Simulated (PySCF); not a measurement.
## Orbital energies and ionisation energy

C5H10Se.
SMILES with atom numbers: `[CH2:1]=[CH:2][C@H:3]([SeH:4])[CH2:5][CH3:6]` (hydrogens: H7, H8 on C1; H9 on C2; H10 on C3; H11 on Se4; H12, H13 on C5; H14, H15, H16 on C6)

Geometry (PBE0-D3(BJ)/def2-SVP, Å), atoms numbered from 1 in this order:
```
atom  x, y, z in Å
C1     1.998   -1.274   -0.798
C2     1.230   -0.595    0.056
C3     0.358    0.561   -0.311
Se4    1.234    2.165    0.457
C5    -1.073    0.408    0.200
C6    -1.792   -0.780   -0.422
H7     2.036   -1.014   -1.860
H8     2.619   -2.110   -0.465
H9     1.221   -0.874    1.118
H10    0.359    0.691   -1.404
H11    0.051    3.033    0.323
H12   -1.047    0.313    1.299
H13   -1.631    1.334   -0.014
H14   -1.848   -0.685   -1.518
H15   -2.822   -0.859   -0.041
H16   -1.275   -1.726   -0.199
```

Level: B3LYP/def2-SVPD (PySCF). Frontier orbitals with their largest atomic shares (Löwdin; up to four atoms above 4 %):

```tsv
orbital	ε (eV)	main atoms
HOMO−3	-9.35	C5 20 %, C6 13 %, C3 12 %, C2 10 %
HOMO−2	-8.74	Se4 46 %, C3 12 %, C5 8 %, C2 8 %
HOMO−1	-7.42	C1 34 %, C2 30 %, Se4 12 %, C3 8 %
HOMO	-6.28	?
LUMO	-0.67	Se4 25 %, C1 25 %, C2 21 %, C3 9 %
LUMO+1	-0.27	Se4 46 %, H11 18 %, C3 7 %, C2 5 %
LUMO+2	0.47	Se4 53 %, C2 10 %, H11 7 %, C3 7 %
```

Q: What vertical ionisation energy does ΔSCF give, and how far is −ε(HOMO) from it?

A: ΔSCF: 8.63 eV (833 kJ/mol; threshold wavelength 144 nm); ⟨S²⟩ of the doublet left behind is 0.753, against 0.75 for a pure doublet. −ε(HOMO) is 6.28 eV, 2.35 eV below it. For the exact functional −ε(HOMO) would equal the first vertical ionisation energy; B3LYP (global hybrid, 20 % exact exchange) falls short of its own ΔSCF value by 27 %.

Q: On which atoms does the HOMO lie?

A: Se4 (selenium bonded to C and H) 78 %, C3 (sp3 carbon bound to selenium) 9 %, H11 (hydrogen on selenium) 7 %, so more than half of it is on one atom. The HOMO−1 lies 1.14 eV lower.

Q: Shift the occupied levels rigidly so that −ε(HOMO) equals the ΔSCF value. What binding energies result?

A: The shift is +2.35 eV: HOMO 8.63, HOMO−1 9.77, HOMO−2 11.09, HOMO−3 11.70 eV. A rigid shift is only a rough guide to the deeper ionisations.

Q: What kinetic energy would electrons from this vertical process carry with 118.2 nm light (10.49 eV)?

A: 10.49 − 8.63 = 1.86 eV.

Q: How many of the 10 lowest singlet excitations (vertical TDDFT, same level) lie below the ionisation energy?

A: All 10; they run from 4.64 to 7.16 eV.

Geometry: PBE0-D3(BJ)/def2-SVP, one conformer, isolated molecule. The calculation is non-relativistic, for selenium too.

The run behind these numbers computed excited states and ΔSCF ions as well. Time: 2.0 min. Hardware: an Arm Neoverse V1 with one thread, no GPU (shared host).
